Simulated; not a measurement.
Hf3+, 69 electrons, occupied as [Xe] 4f14 5d1 (the NIST ground configuration). Method: Dirac Kohn-Sham, PBE, spin-unpolarised, spherical densities, point nucleus; open shells fill j = l - 1/2 first; computed with a radial shooting solver on a logarithmic mesh with Libxc functionals.

Unscreened Slater integrals over Kohn-Sham orbitals (hartree). Large and small components are both included. Empty in this configuration: 5d5/2.

F0(5d3/2,5d3/2): 0.47212
F2(5d3/2,5d3/2): 0.24588
F0(5d3/2,4f7/2): 0.60595
F2(5d3/2,4f7/2): 0.14470
G3(5d3/2,4f7/2): 0.053310
G5(5d3/2,4f7/2): 0.040592
F0(5d3/2,4f5/2): 0.60703
F2(5d3/2,4f5/2): 0.14232
G1(5d3/2,4f5/2): 0.062675
G3(5d3/2,4f5/2): 0.051402
F0(5d3/2,5p3/2): 0.54251
F2(5d3/2,5p3/2): 0.26558
G1(5d3/2,5p3/2): 0.31846
G3(5d3/2,5p3/2): 0.19582
F0(5d3/2,5d5/2): 0.46632
F2(5d3/2,5d5/2): 0.24285
G2(5d3/2,5d5/2): 0.24267
G4(5d3/2,5d5/2): 0.15985
F0(4f7/2,4f7/2): 1.3702
F2(4f7/2,4f7/2): 0.64891
F4(4f7/2,4f7/2): 0.40668
F6(4f7/2,4f7/2): 0.29245
F0(4f7/2,4f5/2): 1.3818
F2(4f7/2,4f5/2): 0.65486
F4(4f7/2,4f5/2): 0.41051
G2(4f7/2,4f5/2): 0.65265
G4(4f7/2,4f5/2): 0.40919
G6(4f7/2,4f5/2): 0.29430
F0(4f7/2,5p3/2): 0.80905
F2(4f7/2,5p3/2): 0.26117
G2(4f7/2,5p3/2): 0.12504
G4(4f7/2,5p3/2): 0.098186
F0(4f7/2,5d5/2): 0.59246
F2(4f7/2,5d5/2): 0.13775
F4(4f7/2,5d5/2): 0.065495
G1(4f7/2,5d5/2): 0.060599
G3(4f7/2,5d5/2): 0.049695
G5(4f7/2,5d5/2): 0.037950
F0(4f5/2,4f5/2): 1.3936
F2(4f5/2,4f5/2): 0.66106
F4(4f5/2,4f5/2): 0.41452
F0(4f5/2,5p3/2): 0.81146
F2(4f5/2,5p3/2): 0.25829
G2(4f5/2,5p3/2): 0.12097
G4(4f5/2,5p3/2): 0.095475
F0(4f5/2,5d5/2): 0.59348
F2(4f5/2,5d5/2): 0.13545
F4(4f5/2,5d5/2): 0.063882
G1(4f5/2,5d5/2): 0.057669
G3(4f5/2,5d5/2): 0.047808
G5(4f5/2,5d5/2): 0.036622
F0(5p3/2,5p3/2): 0.66493
F2(5p3/2,5p3/2): 0.35855
F0(5p3/2,5d5/2): 0.53319
F2(5p3/2,5d5/2): 0.25762
G1(5p3/2,5d5/2): 0.30410
G3(5p3/2,5d5/2): 0.18708
F0(5d5/2,5d5/2): 0.46077
F2(5d5/2,5d5/2): 0.24018
F4(5d5/2,5d5/2): 0.15821

The run behind this took 0.17 s of wall time on one thread (processor not recorded).
